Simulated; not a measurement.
Isolated molecules relaxed with PBE0-D4/def2-TZVP; ΔE leaves out vibrations. CCSD(T)/CBS adds triple-zeta CCSD(T) − MP2 to the extrapolated MP2 energy (def2 sets, frozen cores). DFT in def2-TZVPP. HSE06 is defined as in plane-wave codes. Each species was taken in one conformer, which may not be the lowest.

Reaction (formal exchange of groups at the Si–C bond): `C[SiH2]P` + `COC(=O)CC#N` → `N#C[SiH2]P` + `CCC(=O)OC`

`C[SiH2]P`:

```xyz
10

C    -0.288    1.381    0.581
Si   -0.361   -0.109   -0.548
P     0.512   -1.898    0.519
H    -0.749    2.249    0.103
H     0.746    1.636    0.822
H    -0.817    1.184    1.516
H     0.339    0.181   -1.829
H    -1.775   -0.452   -0.867
H     0.537   -2.707   -0.648
H     1.856   -1.465    0.351
```

`COC(=O)CC#N`:

Cartesian coordinates in Å:
```
C -1.313 -0.599 1.451
O -0.146 -0.227 0.716
C -0.350 0.088 -0.554
O -1.412 0.082 -1.108
C 0.932 0.465 -1.277
C 2.133 0.518 -0.466
N 3.098 0.569 0.156
H -1.780 -1.475 1.001
H -0.966 -0.821 2.457
H -2.030 0.223 1.463
H 0.764 1.434 -1.753
H 1.069 -0.257 -2.087
```

`N#C[SiH2]P`:

```xyz
8

N    -1.235   -1.333   -2.307
C    -0.997   -0.705   -1.372
Si   -0.567    0.283    0.132
P     1.673    0.455    0.178
H    -1.180   -0.420    1.283
H    -1.176    1.622   -0.040
H     1.834   -0.884    0.626
H     1.648    0.982    1.499
```

`CCC(=O)OC`:

Cartesian coordinates in Å:
```
C -2.280 -0.039 -0.204
C -1.011 -0.342 0.565
C 0.231 0.098 -0.157
O 0.264 0.651 -1.224
O 1.331 -0.204 0.548
C 2.563 0.178 -0.053
H -2.280 -0.539 -1.173
H -3.155 -0.372 0.357
H -2.377 1.032 -0.391
H -0.909 -1.413 0.771
H -1.008 0.143 1.546
H 3.342 -0.133 0.640
H 2.691 -0.317 -1.017
H 2.598 1.257 -0.208
```

| level | ΔE (kcal/mol) | difference from CCSD(T)/CBS |
| --- | --- | --- |
| r2SCAN-D4 | -4.4 | 2.2 |
| B97M-V | -4.5 | 2.1 |
| r2SCANh-D4 | -4.4 | 2.2 |
| r2SCAN0-D4 | -4.6 | 2.0 |
| BHLYP-D4 | -5.8 | 0.8 |
| CAM-B3LYP-D4 | -5.4 | 1.2 |
| PBE-QIDH | -5.1 | 1.5 |
| BLYP | -5.2 | 1.4 |
| PBE0 | -4.2 | 2.4 |
| r2SCANh | -4.5 | 2.1 |
| HSE06 | -4.1 | 2.5 |
| HF/def2-SVP | -6.6 | 0.0 |
| MP2/def2-SVP | -6.2 | 0.4 |
| CCSD/def2-TZVPP | -6.5 | 0.1 |
| HF/def2-QZVPP | -7.2 | -0.6 |
| CCSD/CBS(def2) | -6.7 | -0.1 |
| CCSD(T)/CBS | -6.6 | 0 |

Largest T1 diagnostic among the species: 0.015.

In def2-TZVPP, CCSD(T) changes the Hartree–Fock value by +0.7 kcal/mol (the triples alone add +0.1 kcal/mol) and MP2 changes it by +1.2 kcal/mol. From BLYP to BHLYP (50 % exact exchange), in def2-TZVPP and without D4, ΔE moves by −0.8 kcal/mol.

CCSD(T)/CBS has its own doubt, a few kJ/mol and more with outer-core shells, so smaller differences from it don't rank the levels.

Wall-clock times of runs on species here (8 to 14 atoms): PBE0-D4/def2-TZVPP single point (4 runs), 2.9 to 11 s each on 2 threads, plus one NVIDIA H100 GPU for one of the runs; r2SCAN0-D4/def2-TZVPP single point (4 runs), 5.5 to 16 s each on 2 threads, plus one NVIDIA H100 GPU for one of the runs; B97M-V/def2-TZVPP single point (4 runs), 11 to 16 s each on 2 threads, plus one NVIDIA H100 GPU for one of the runs; PBE0-D4/def2-TZVP vibrational analysis (4 runs), 1.8 to 2.5 min each on 2 threads, plus one NVIDIA H100 GPU for 2 of the runs. They ran on AMD EPYC 7R13 or Arm Neoverse V1 (where recorded). Some hosts and some GPUs were shared, so the times are rough. The program was a development build.
